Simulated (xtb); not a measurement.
xtb input (GFN2-xTB):

```bash
xtb mol.xyz --gfn 2 --sp --chrg -1 --uhf 0
```
mol.xyz:
```
15

C     -2.77209132    -0.31085447    -0.28099720
C     -1.36791938    -0.63139181    -0.80170328
C     -0.25304707    -0.18896619     0.14543342
C      1.17219421    -0.46185259    -0.31180184
C      2.35081588     0.39469371     0.45889140
O      1.89151144     1.39919134     1.00945101
H     -2.95656796    -0.81345561     0.67316922
H     -3.55627589    -0.62273210    -0.97936313
H     -2.88408424     0.76319618    -0.10814364
H     -1.29089335    -1.70866679    -0.99160811
H     -1.22256291    -0.14594311    -1.77382174
H     -0.41469700    -0.66085188     1.12423451
H     -0.32904127     0.89098962     0.32997843
H      1.43696604    -1.52357098    -0.24003625
H      1.30535134    -0.18226774    -1.36895251
```

Output:

```
           -------------------------------------------------
          |                Calculation Setup                |
           -------------------------------------------------

           -------------------------------------------------
          |                 G F N 2 - x T B                 |
           -------------------------------------------------

        Reference                      10.1021/acs.jctc.8b01176
      * Hamiltonian:
        H0-scaling (s, p, d)           1.850000    2.230000    2.230000
        zeta-weighting                 0.500000
      * Dispersion:
        s8                             2.700000
        a1                             0.520000
        a2                             5.000000
        s9                             5.000000
      * Repulsion:
        kExp                           1.500000    1.000000
        rExp                           1.000000
      * Coulomb:
        alpha                          2.000000
        third order                    shell-resolved
        anisotropic                    true
        a3                             3.000000
        a5                             4.000000
        cn-shift                       1.200000
        cn-exp                         4.000000
        max-rad                        5.000000

          ...................................................
          :                      SETUP                      :
          :.................................................:
          :  # basis functions                  33          :
          :  # atomic orbitals                  33          :
          :  # shells                           21          :
          :  # electrons                        36          :
          :  max. iterations                   250          :
          :  Hamiltonian                  GFN2-xTB          :
          :  restarted?                      false          :
          :  GBSA solvation                  false          :
          :  PC potential                    false          :
          :  electronic temp.          300.0000000     K    :
          :  accuracy                    1.0000000          :
          :  -> integral cutoff          0.2500000E+02      :
          :  -> integral neglect         0.1000000E-07      :
          :  -> SCF convergence          0.1000000E-05 Eh   :
          :  -> wf. convergence          0.1000000E-03 e    :
          :  Broyden damping             0.4000000          :
          :  net charge                         -1          :
          :  unpaired electrons                  0          :
          ...................................................

 iter      E             dE          RMSdq      gap      omega  full diag
   1    -19.5913920 -0.195914E+02  0.451E+00    2.35       0.0  T
   2    -19.6698015 -0.784095E-01  0.237E+00    2.54       1.0  T
   3    -19.6707590 -0.957427E-03  0.107E+00    2.57       1.0  T
   4    -19.6710511 -0.292134E-03  0.187E-01    2.63       1.0  T
   5    -19.6711013 -0.501419E-04  0.965E-02    2.63       1.0  T
   6    -19.6710994  0.183435E-05  0.444E-02    2.64       1.0  T
   7    -19.6711165 -0.170735E-04  0.135E-02    2.64       1.9  T
   8    -19.6711164  0.525986E-07  0.668E-03    2.64       3.9  T
   9    -19.6711170 -0.531848E-06  0.171E-03    2.64      15.1  T
  10    -19.6711170  0.119742E-07  0.109E-03    2.64      23.6  T
  11    -19.6711170 -0.173770E-07  0.161E-04    2.64     160.8  T
  12    -19.6711170 -0.282800E-09  0.227E-05    2.64    1136.2  T

   *** convergence criteria satisfied after 12 iterations ***

         #    Occupation            Energy/Eh            Energy/eV
      -------------------------------------------------------------
         1        2.0000           -0.4851549             -13.2017
       ...           ...                  ...                  ...
        12        2.0000           -0.2885536              -7.8519
        13        2.0000           -0.2604003              -7.0859
        14        2.0000           -0.2470358              -6.7222
        15        2.0000           -0.2281422              -6.2081
        16        2.0000           -0.2085161              -5.6740
        17        2.0000           -0.1707136              -4.6454
        18        2.0000           -0.0532977              -1.4503 (HOMO)
        19                          0.0436799               1.1886 (LUMO)
        20                          0.2066346               5.6228
        21                          0.2556367               6.9562
        22                          0.2630087               7.1568
        23                          0.2801243               7.6226
       ...                                ...                  ...
        33                          0.7757236              21.1085
      -------------------------------------------------------------
                  HL-Gap            0.0969776 Eh            2.6389 eV
             Fermi-level           -0.0048089 Eh           -0.1309 eV

 SCC (total)                   0 d,  0 h,  0 min,  0.007 sec
 SCC setup                      ...        0 min,  0.000 sec (  1.458%)
 Dispersion                     ...        0 min,  0.000 sec (  1.080%)
 classical contributions        ...        0 min,  0.000 sec (  0.375%)
 integral evaluation            ...        0 min,  0.001 sec ( 15.871%)
 iterations                     ...        0 min,  0.003 sec ( 51.362%)
 molecular gradient             ...        0 min,  0.002 sec ( 28.317%)
 printout                       ...        0 min,  0.000 sec (  1.324%)

         :::::::::::::::::::::::::::::::::::::::::::::::::::::
         ::                     SUMMARY                     ::
         :::::::::::::::::::::::::::::::::::::::::::::::::::::
         :: total energy             -19.449779891638 Eh    ::
         :: gradient norm              0.047730231997 Eh/a0 ::
         :: HOMO-LUMO gap              2.638894822130 eV    ::
         ::.................................................::
         :: SCC energy               -19.671109419426 Eh    ::
         :: -> isotropic ES            0.158553110690 Eh    ::
         :: -> anisotropic ES          0.009325061805 Eh    ::
         :: -> anisotropic XC          0.007157438637 Eh    ::
         :: -> dispersion             -0.008987023426 Eh    ::
         :: repulsion energy           0.221329527788 Eh    ::
         :: add. restraining           0.000000000000 Eh    ::
         :: total charge              -1.000000000000 e     ::
         :::::::::::::::::::::::::::::::::::::::::::::::::::::

           -------------------------------------------------
          |                Property Printout                |
           -------------------------------------------------

    * Orbital Energies and Occupations

         #    Occupation            Energy/Eh            Energy/eV
      -------------------------------------------------------------
         1        2.0000           -0.4851549             -13.2017
       ...           ...                  ...                  ...
         6        2.0000           -0.3785534             -10.3010
         7        2.0000           -0.3556099              -9.6766
         8        2.0000           -0.3386919              -9.2163
         9        2.0000           -0.3266952              -8.8898
        10        2.0000           -0.3039979              -8.2722
        11        2.0000           -0.2948190              -8.0224
        12        2.0000           -0.2885536              -7.8519
        13        2.0000           -0.2604003              -7.0859
        14        2.0000           -0.2470358              -6.7222
        15        2.0000           -0.2281422              -6.2081
        16        2.0000           -0.2085161              -5.6740
        17        2.0000           -0.1707136              -4.6454
        18        2.0000           -0.0532977              -1.4503 (HOMO)
        19                          0.0436799               1.1886 (LUMO)
        20                          0.2066346               5.6228
        21                          0.2556367               6.9562
        22                          0.2630087               7.1568
        23                          0.2801243               7.6226
        24                          0.2951103               8.0304
        25                          0.3171213               8.6293
        26                          0.3305095               8.9936
        27                          0.3479490               9.4682
        28                          0.3661718               9.9640
        29                          0.3877540              10.5513
       ...                                ...                  ...
        33                          0.7757236              21.1085
      -------------------------------------------------------------
                  HL-Gap            0.0969776 Eh            2.6389 eV
             Fermi-level           -0.0048089 Eh           -0.1309 eV

     #   Z          covCN         q      C6AA      α(0)
     1   6 C        3.748    -0.086    22.202     6.721
     2   6 C        3.798    -0.044    21.363     6.581
     3   6 C        3.799    -0.037    21.231     6.561
     4   6 C        3.774    -0.075    21.961     6.677
     5   6 C        1.806    -0.146    35.329     9.605
     6   8 O        0.856    -0.550    24.930     6.694
     7   1 H        0.924     0.014     2.828     2.630
     8   1 H        0.924    -0.000     3.064     2.738
     9   1 H        0.924     0.019     2.756     2.596
    10   1 H        0.924    -0.001     3.081     2.745
    11   1 H        0.924     0.004     2.985     2.702
    12   1 H        0.923    -0.014     3.309     2.845
    13   1 H        0.923     0.024     2.670     2.556
    14   1 H        0.924    -0.059     4.313     3.248
    15   1 H        0.923    -0.050     4.085     3.161

 Mol. C6AA /au·bohr⁶  :       2077.726093
 Mol. C8AA /au·bohr⁸  :      44171.070789
 Mol. α(0) /au        :         68.057684

Wiberg/Mayer (AO) data.
largest (>0.10) Wiberg bond orders for each atom

 ---------------------------------------------------------------------------
     #   Z sym  total        # sym  WBO       # sym  WBO       # sym  WBO
 ---------------------------------------------------------------------------
     1   6 C    3.997 --     2 C    1.012     7 H    0.989     9 H    0.989
                             8 H    0.988
     2   6 C    3.989 --     1 C    1.012     3 C    0.994    10 H    0.979
                            11 H    0.979
     3   6 C    3.981 --     4 C    1.001     2 C    0.994    12 H    0.979
                            13 H    0.970
     4   6 C    3.895 --     3 C    1.001    14 H    0.978    15 H    0.970
                             5 C    0.857
     5   6 C    2.762 --     6 O    1.858     4 C    0.857
     6   8 O    1.958 --     5 C    1.858
     7   1 H    1.000 --     1 C    0.989
     8   1 H    0.999 --     1 C    0.988
     9   1 H    1.000 --     1 C    0.989
    10   1 H    1.000 --     2 C    0.979
    11   1 H    1.000 --     2 C    0.979
    12   1 H    1.000 --     3 C    0.979
    13   1 H    0.999 --     3 C    0.970
    14   1 H    0.997 --     4 C    0.978
    15   1 H    0.998 --     4 C    0.970
 ---------------------------------------------------------------------------

Topologies differ in total number of bonds
Writing topology from bond orders to xtbtopo.mol

molecular dipole:
                 x           y           z       tot (Debye)
 q only:       -2.670      -1.130      -0.887
   full:       -3.412      -1.183      -1.045       9.556
molecular quadrupole (traceless):
                xx          xy          yy          xz          yz          zz
 q only:       -9.143      -8.278       3.167      -6.410      -4.661       5.976
Note: The following floating-point exceptions are signalling: IEEE_UNDERFLOW_FLAG IEEE_DENORMAL
normal termination of xtb
  q+dip:      -14.336      -8.070       5.824      -7.270      -5.008       8.512
   full:      -14.506      -7.860       5.540      -7.372      -5.458       8.966

           -------------------------------------------------
          | TOTAL ENERGY              -19.449779891638 Eh   |
          | GRADIENT NORM               0.047730231997 Eh/α |
          | HOMO-LUMO GAP               2.638894822130 eV   |
           -------------------------------------------------

------------------------------------------------------------------------
------------------------------------------------------------------------
 total:
 SCF:
```
